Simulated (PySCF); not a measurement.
C4H5N, charge -1, doublet (typed; the unrestricted solution is spin-contaminated), at a GFN2-xTB geometry (a state made from the parent by changing its charge; the spin is typed, not shown lowest) (in this run its highest filled SCF level lies above zero, so its values depend strongly on the basis, on diffuse functions most of all); CCSD/STO-3G in PySCF.

This input is right and runs as meant.

Here is a job for PySCF.
```python
from pyscf import gto, scf, cc

mol = gto.M(
    atom='''
C 
C  1 1.387888
C  2 1.402833 1 108.319412
N  3 1.444328 2 109.603104 1 -4.769880
C  1 1.402833 2 108.319412 3 -0.000000
H  1 1.085465 2 126.600771 3 -175.339135
H  2 1.085465 1 126.600770 6 0.000000
H  3 1.086418 2 127.155503 7 25.427597
H  4 1.046703 5 112.753354 1 114.860647
H  5 1.086418 1 127.155503 6 -25.427598
''',
    basis='sto-3g',
    charge=-1,
    spin=1,
    verbose=4,
)

mf = scf.UHF(mol)
mf.kernel()

mycc = cc.CCSD(mf)
mycc.kernel()
print('E(CCSD) = %.10f' % mycc.e_tot)
```

It converges to -206.29402 Eh.

Edit:
```diff
 H  3 1.086418 2 127.155503 7 25.427597
-H  4 1.046703 5 112.753354 1 114.860647
+H  4 1.046703 4 112.753354 1 114.860647
 H  5 1.086418 1 127.155503 6 -25.427598
```

Question: What does the program do after this edit?

Answer: Row 9 names one atom for both the bond and the angle. The program stops before any SCF cycle: `numpy.linalg.LinAlgError: A singular matrix detected: slice(s) [0] are singular.`.

Edit:
```diff
 H  3 1.086418 2 127.155503 7 25.427597
-H  4 1.046703 5 112.753354 1 114.860647
+H  4 1.046703 5 1.967917 1 114.860647
 H  5 1.086418 1 127.155503 6 -25.427598
```

Question: What happens when this is run?

Answer: The angle in row 9 of the Z-matrix is in radians. The run ends without an error, but with the wrong result: -204.11331 Eh against -206.29402 Eh for the correct input (2.18 Eh). Signs: nuclear repulsion 166.08 Eh in place of 157.99 Eh; <S^2> 0.95 in place of 0.94.

Edit:
```diff
     charge=-1,
-    spin=1,
+    spin=2,
 )
```

Question: What happens when this is run?

Answer: spin was given the multiplicity 2S+1, but PySCF reads 2S. The program stops before any SCF cycle: `RuntimeError: Electron number 37 and spin 2 are not consistent`.

Edit:
```diff
     charge=-1,
-    spin=1,
 )
```

Question: What does the program do after this edit?

Answer: spin was left out for an open shell. The program stops before any SCF cycle: `RuntimeError: Electron number 37 and spin 0 are not consistent`.
